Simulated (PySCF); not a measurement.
C3H12AsGa, triplet, geometry from GFN2-xTB (such geometries of metal compounds can be far from the true shape) (a higher spin typed on purpose: for a closed-shell molecule this is an excited state), with bond 8-6 at 3.0 times its length; PBE/STO-3G run with PySCF.

The PySCF input:
```python
from pyscf import gto, scf, dft

mol = gto.M(
    atom='''
Ga   -1.59714046    0.78702827    1.27620360
C    -0.25483891    2.15322176    0.01161115
H     0.54724974    1.53517534   -0.37872784
H     0.09425280    2.82636247    0.78914382
H    -0.79901841    2.67479020   -0.76498864
C    -0.22393142   -0.51295336    2.27381462
H     0.35593753    0.02209191    3.02732323
H     1.82147491   -1.64566318   -0.03093706
H    -0.71730179   -1.35788278    2.75596210
C    -1.87382312   -0.11510566   -0.81147471
H    -2.41719229    0.55008284   -1.47113876
H    -2.46106315   -0.98871968   -0.54259711
H    -0.90060500   -0.39122876   -1.20574420
As    1.92843545   -1.00245299   -1.38713552
H     1.51181508   -0.54222863   -2.74948821
H     1.17521212   -2.27433470   -1.60764093
H     3.14138739   -1.63148930   -1.98821326
''',
    basis='sto-3g',
    spin=2,
    verbose=4,
)

mf = dft.UKS(mol)
mf.xc = 'pbe'
mf.kernel()
mo_i, mo_e, stable_i, stable_e = mf.stability(internal=True, external=False, return_status=True, nroots=6, tol=1e-6)
print('internally stable:', stable_i, ' externally stable:', stable_e)
if not stable_i:
    umf = mf.copy()
    umf.scf_summary = {}
    umf.kernel(umf.make_rdm1(mo_i, mf.mo_occ))
```

It wrote (shortened):

```
PySCF version 2.14.0

[INPUT] verbose = 4
[INPUT] num. atoms = 17
[INPUT] num. electrons = 94
[INPUT] charge = 0
[INPUT] spin (= nelec alpha-beta = 2S) = 2
[INPUT] symmetry False subgroup None
[INPUT] Mole.unit = angstrom
[INPUT] Symbol           X                Y                Z      unit          X                Y                Z       unit  Magmom
[...]
nuclear repulsion = 536.162939840553
number of shells = 37
number of NR pGTOs = 189
number of NR cGTOs = 63
basis = sto-3g
ecp = {}

******** <class 'pyscf.dft.uks.UKS'> ********
method = UKS
initial guess = minao
damping factor = 0
level_shift factor = 0
DIIS = <class 'pyscf.scf.diis.CDIIS'>
diis_start_cycle = 1
diis_space = 8
diis_damp = 0
SCF conv_tol = 1e-09
SCF conv_tol_grad = None
SCF max_cycles = 50
direct_scf = True
direct_scf_tol = 1e-13
number electrons alpha = 48  beta = 46
XC library pyscf.dft.libxc version 7.1.2
    S. Lehtola, C. Steigemann, M. J. T. Oliveira, and M. A. L. Marques,  SoftwareX 7, 1–5 (2018)
XC functionals = pbe
    J. P. Perdew, K. Burke, and M. Ernzerhof,  Phys. Rev. Lett. 77, 3865 (1996)
    J. P. Perdew, K. Burke, and M. Ernzerhof,  Phys. Rev. Lett. 78, 1396 (1997)
    J. P. Perdew, K. Burke, and M. Ernzerhof,  Phys. Rev. Lett. 77, 3865 (1996)
    J. P. Perdew, K. Burke, and M. Ernzerhof,  Phys. Rev. Lett. 78, 1396 (1997)
radial grids:
    Treutler-Ahlrichs [JCP 102, 346 (1995); DOI:10.1063/1.469408] (M4) radial grids

becke partition: Becke, JCP 88, 2547 (1988); DOI:10.1063/1.454033
pruning grids: <function nwchem_prune>
grids dens level: 3
symmetrized grids: False
atomic radii adjust function: <function treutler_atomic_radii_adjust>
small_rho_cutoff = 0
Set gradient conv threshold to 3.16228e-05
tot grids = 201384
init E= -4226.66793845516

cycle= 1 E= -4231.27844769323  delta_E= -4.61  |g|= 0.58  |ddm|=  3.3

cycle= 2 E= -4175.17489161054  delta_E= 56.1  |g|= 3.88  |ddm|= 8.73

cycle= 3 E= -4230.79236078226  delta_E= -55.6  |g|= 0.824  |ddm|= 8.72

cycle= 4 E= -4231.1092817693  delta_E= -0.317  |g|= 0.645  |ddm|= 2.72

cycle= 5 E= -4231.57846479015  delta_E= -0.469  |g|= 0.29  |ddm|= 1.82
cycle= 6 E= -4229.83205582979  delta_E= 1.75  |g|= 1.33  |ddm|= 3.07
cycle= 7 E= -4230.05032125564  delta_E= -0.218  |g|= 1.25  |ddm|= 0.697
cycle= 8 E= -4230.06745824724  delta_E= -0.0171  |g|= 1.24  |ddm|= 0.0212
cycle= 9 E= -4230.09131851045  delta_E= -0.0239  |g|= 1.28  |ddm|= 1.24
cycle= 10 E= -4228.93189451413  delta_E= 1.16  |g|= 1.85  |ddm|= 1.65
cycle= 11 E= -4230.69608283039  delta_E= -1.76  |g|= 0.646  |ddm|= 1.37

cycle= 12 E= -4230.95426496981  delta_E= -0.258  |g|= 0.679  |ddm|= 2.52
cycle= 13 E= -4230.72706248149  delta_E= 0.227  |g|= 0.76  |ddm|= 2.68
cycle= 14 E= -4230.39239014078  delta_E= 0.335  |g|= 0.764  |ddm|= 3.58
cycle= 15 E= -4231.5634599365  delta_E= -1.17  |g|= 0.356  |ddm|= 2.62

cycle= 16 E= -4231.691621817  delta_E= -0.128  |g|= 0.113  |ddm|= 1.62

cycle= 17 E= -4231.61364018754  delta_E= 0.078  |g|= 0.192  |ddm|= 2.12

cycle= 18 E= -4231.69060228646  delta_E= -0.077  |g|= 0.0851  |ddm|= 2.27

cycle= 19 E= -4231.58836851154  delta_E= 0.102  |g|= 0.186  |ddm|=  2.4

cycle= 20 E= -4231.65387696849  delta_E= -0.0655  |g|= 0.18  |ddm|= 1.82

cycle= 21 E= -4231.56953188405  delta_E= 0.0843  |g|= 0.196  |ddm|= 2.12

cycle= 22 E= -4231.68978298614  delta_E= -0.12  |g|= 0.0893  |ddm|= 1.82

cycle= 23 E= -4231.69589535295  delta_E= -0.00611  |g|= 0.0555  |ddm|= 1.56

cycle= 24 E= -4231.59778304056  delta_E= 0.0981  |g|= 0.199  |ddm|= 2.07

cycle= 25 E= -4231.7029953735  delta_E= -0.105  |g|= 0.059  |ddm|= 1.46

cycle= 26 E= -4231.6980317177  delta_E= 0.00496  |g|= 0.0591  |ddm|= 0.548

cycle= 27 E= -4231.69723731344  delta_E= 0.000794  |g|= 0.056  |ddm|= 0.145

cycle= 28 E= -4231.69864185973  delta_E= -0.0014  |g|= 0.057  |ddm|= 0.143

cycle= 29 E= -4231.70001455162  delta_E= -0.00137  |g|= 0.0451  |ddm|= 0.379

cycle= 30 E= -4231.69032694962  delta_E= 0.00969  |g|= 0.0709  |ddm|= 1.61

cycle= 31 E= -4231.66657406496  delta_E= 0.0238  |g|= 0.139  |ddm|= 1.44

cycle= 32 E= -4231.69402892035  delta_E= -0.0275  |g|= 0.0762  |ddm|= 0.466

cycle= 33 E= -4231.67429207747  delta_E= 0.0197  |g|= 0.119  |ddm|= 0.483

cycle= 34 E= -4231.58796516971  delta_E= 0.0863  |g|= 0.193  |ddm|= 0.936

cycle= 35 E= -4231.66827308811  delta_E= -0.0803  |g|= 0.121  |ddm|= 0.817

cycle= 36 E= -4231.67781190362  delta_E= -0.00954  |g|= 0.103  |ddm|= 0.229

cycle= 37 E= -4231.68892417332  delta_E= -0.0111  |g|= 0.0906  |ddm|= 0.519

cycle= 38 E= -4231.69770942026  delta_E= -0.00879  |g|= 0.0642  |ddm|= 1.14

cycle= 39 E= -4231.60419196507  delta_E= 0.0935  |g|= 0.182  |ddm|= 2.18

cycle= 40 E= -4231.70118212666  delta_E= -0.097  |g|= 0.0542  |ddm|= 1.62

cycle= 41 E= -4231.68741964184  delta_E= 0.0138  |g|= 0.103  |ddm|= 1.13

cycle= 42 E= -4231.67424854157  delta_E= 0.0132  |g|= 0.11  |ddm|= 1.08

cycle= 43 E= -4231.59099037268  delta_E= 0.0833  |g|= 0.194  |ddm|= 1.62

cycle= 44 E= -4231.62100531694  delta_E= -0.03  |g|= 0.18  |ddm|= 0.304

cycle= 45 E= -4231.66999089082  delta_E= -0.049  |g|= 0.131  |ddm|= 0.651

cycle= 46 E= -4231.64017458911  delta_E= 0.0298  |g|= 0.164  |ddm|= 0.413

cycle= 47 E= -4231.69348525588  delta_E= -0.0533  |g|= 0.0677  |ddm|= 0.837

cycle= 48 E= -4231.69940356391  delta_E= -0.00592  |g|= 0.0414  |ddm|= 1.38

cycle= 49 E= -4231.62829395512  delta_E= 0.0711  |g|= 0.161  |ddm|= 1.83

cycle= 50 E= -4231.704681607  delta_E= -0.0764  |g|= 0.0319  |ddm|= 1.33
SCF not converged.
SCF energy = -4231.704681607 after 50 cycles  <S^2> = 2.0149808  2S+1 = 3.0099706
uhf_internal: lowest eigs of H = [-0.01591972 -0.00178536  0.00280532  0.00655819  0.01194001  0.02045777]
<class 'pyscf.dft.uks.UKS'> wavefunction has an internal instability
internally stable: False  externally stable: None

******** <class 'pyscf.dft.uks.UKS'> ********
method = UKS
initial guess = minao
damping factor = 0
level_shift factor = 0
DIIS = <class 'pyscf.scf.diis.CDIIS'>
diis_start_cycle = 1
diis_space = 8
diis_damp = 0
SCF conv_tol = 1e-09
SCF conv_tol_grad = None
SCF max_cycles = 50
direct_scf = True
direct_scf_tol = 1e-13
number electrons alpha = 48  beta = 46
XC library pyscf.dft.libxc version 7.1.2
    S. Lehtola, C. Steigemann, M. J. T. Oliveira, and M. A. L. Marques,  SoftwareX 7, 1–5 (2018)
XC functionals = pbe
    J. P. Perdew, K. Burke, and M. Ernzerhof,  Phys. Rev. Lett. 77, 3865 (1996)
    J. P. Perdew, K. Burke, and M. Ernzerhof,  Phys. Rev. Lett. 78, 1396 (1997)
    J. P. Perdew, K. Burke, and M. Ernzerhof,  Phys. Rev. Lett. 77, 3865 (1996)
    J. P. Perdew, K. Burke, and M. Ernzerhof,  Phys. Rev. Lett. 78, 1396 (1997)
radial grids:
    Treutler-Ahlrichs [JCP 102, 346 (1995); DOI:10.1063/1.469408] (M4) radial grids

becke partition: Becke, JCP 88, 2547 (1988); DOI:10.1063/1.454033
pruning grids: <function nwchem_prune>
grids dens level: 3
symmetrized grids: False
atomic radii adjust function: <function treutler_atomic_radii_adjust>
small_rho_cutoff = 0
Set gradient conv threshold to 3.16228e-05
init E= -4231.68485856425

cycle= 1 E= -4231.28172780988  delta_E= 0.403  |g|= 0.493  |ddm|= 1.66

cycle= 2 E= -4184.08945958898  delta_E= 47.2  |g|= 3.54  |ddm|=    7

cycle= 3 E= -4231.26207908263  delta_E= -47.2  |g|= 0.595  |ddm|= 6.91
cycle= 4 E= -4225.9149321944  delta_E= 5.35  |g|= 2.16  |ddm|= 3.51
cycle= 5 E= -4226.53621922441  delta_E= -0.621  |g|= 2.15  |ddm|= 1.27
cycle= 6 E= -4226.62124067872  delta_E= -0.085  |g|= 2.14  |ddm|= 0.187
cycle= 7 E= -4226.56834068524  delta_E= 0.0529  |g|= 2.13  |ddm|= 0.0885
cycle= 8 E= -4226.96038839388  delta_E= -0.392  |g|= 2.26  |ddm|= 0.503
cycle= 9 E= -4226.82762356315  delta_E= 0.133  |g|= 2.24  |ddm|= 0.124
cycle= 10 E= -4226.87732606894  delta_E= -0.0497  |g|= 1.29  |ddm|= 4.05

cycle= 11 E= -4230.92143022522  delta_E= -4.04  |g|= 0.622  |ddm|= 4.71
cycle= 12 E= -4225.50400367551  delta_E= 5.42  |g|= 2.04  |ddm|= 3.73

cycle= 13 E= -4231.25353621761  delta_E= -5.75  |g|= 0.452  |ddm|= 3.53
cycle= 14 E= -4225.05099853631  delta_E=  6.2  |g|= 2.43  |ddm|= 3.66
cycle= 15 E= -4221.09674856699  delta_E= 3.95  |g|= 2.76  |ddm|= 2.09
cycle= 16 E= -4220.34482540479  delta_E= 0.752  |g|= 2.85  |ddm|= 0.813
cycle= 17 E= -4213.41673348702  delta_E= 6.93  |g|= 3.69  |ddm|= 2.41
cycle= 18 E= -4213.37412885111  delta_E= 0.0426  |g|= 3.79  |ddm|= 0.675

cycle= 19 E= -4180.6426539532  delta_E= 32.7  |g|= 4.94  |ddm|=  6.5

cycle= 20 E= -4183.15115909408  delta_E= -2.51  |g|= 5.34  |ddm|= 1.69

cycle= 21 E= -4182.98123038482  delta_E= 0.17  |g|= 5.32  |ddm|= 0.275

cycle= 22 E= -4225.79782097042  delta_E= -42.8  |g|= 1.36  |ddm|= 8.57
cycle= 23 E= -4214.06850920752  delta_E= 11.7  |g|= 2.26  |ddm|= 8.59

cycle= 24 E= -4230.67796731412  delta_E= -16.6  |g|= 0.805  |ddm|= 7.13

cycle= 25 E= -4200.81859968791  delta_E= 29.9  |g|= 5.31  |ddm|= 5.66

cycle= 26 E= -4201.77481808766  delta_E= -0.956  |g|= 5.08  |ddm|= 0.336

cycle= 27 E= -4202.27436013181  delta_E= -0.5  |g|= 5.02  |ddm|= 0.178

cycle= 28 E= -4201.43750767255  delta_E= 0.837  |g|= 5.13  |ddm|= 0.291

cycle= 29 E= -4195.15189994201  delta_E= 6.29  |g|= 6.23  |ddm|=  1.9

cycle= 30 E= -4187.02546073065  delta_E= 8.13  |g|= 4.31  |ddm|= 4.17

cycle= 31 E= -4224.64193175715  delta_E= -37.6  |g|= 1.85  |ddm|= 6.89

cycle= 32 E= -4202.25722385307  delta_E= 22.4  |g|= 5.39  |ddm|= 5.89

cycle= 33 E= -4212.22514070779  delta_E= -9.97  |g|= 2.19  |ddm|=  8.8

cycle= 34 E= -4229.99872789079  delta_E= -17.8  |g|= 1.16  |ddm|= 8.27

cycle= 35 E= -4230.49321437219  delta_E= -0.494  |g|= 0.935  |ddm|= 2.98

cycle= 36 E= -4231.11255617473  delta_E= -0.619  |g|= 0.622  |ddm|=  2.6

cycle= 37 E= -4230.58580826223  delta_E= 0.527  |g|= 0.882  |ddm|= 2.98
cycle= 38 E= -4231.54813792879  delta_E= -0.962  |g|= 0.369  |ddm|=  2.9

cycle= 39 E= -4231.30841213422  delta_E= 0.24  |g|= 0.422  |ddm|= 1.53
cycle= 40 E= -4231.44873001662  delta_E= -0.14  |g|= 0.547  |ddm|= 1.73
cycle= 41 E= -4230.90229749082  delta_E= 0.546  |g|= 0.724  |ddm|= 2.39
cycle= 42 E= -4230.85680191268  delta_E= 0.0455  |g|= 0.726  |ddm|= 0.191

cycle= 43 E= -4231.0559644215  delta_E= -0.199  |g|= 0.715  |ddm|= 1.43

cycle= 44 E= -4230.98675538933  delta_E= 0.0692  |g|= 0.728  |ddm|= 0.413
cycle= 45 E= -4231.40356136334  delta_E= -0.417  |g|= 0.438  |ddm|= 1.33
cycle= 46 E= -4231.66911739709  delta_E= -0.266  |g|= 0.174  |ddm|= 2.17
cycle= 47 E= -4230.94752849874  delta_E= 0.722  |g|= 0.734  |ddm|= 2.83

cycle= 48 E= -4231.5503055511  delta_E= -0.603  |g|= 0.225  |ddm|= 1.37
cycle= 49 E= -4231.6076420464  delta_E= -0.0573  |g|= 0.307  |ddm|= 2.42

cycle= 50 E= -4231.67368277777  delta_E= -0.066  |g|= 0.115  |ddm|= 1.41
SCF not converged.
SCF energy = -4231.67368277777 after 50 cycles  <S^2> = 2.0243762  2S+1 = 3.016207
```

Convergence was not reached.
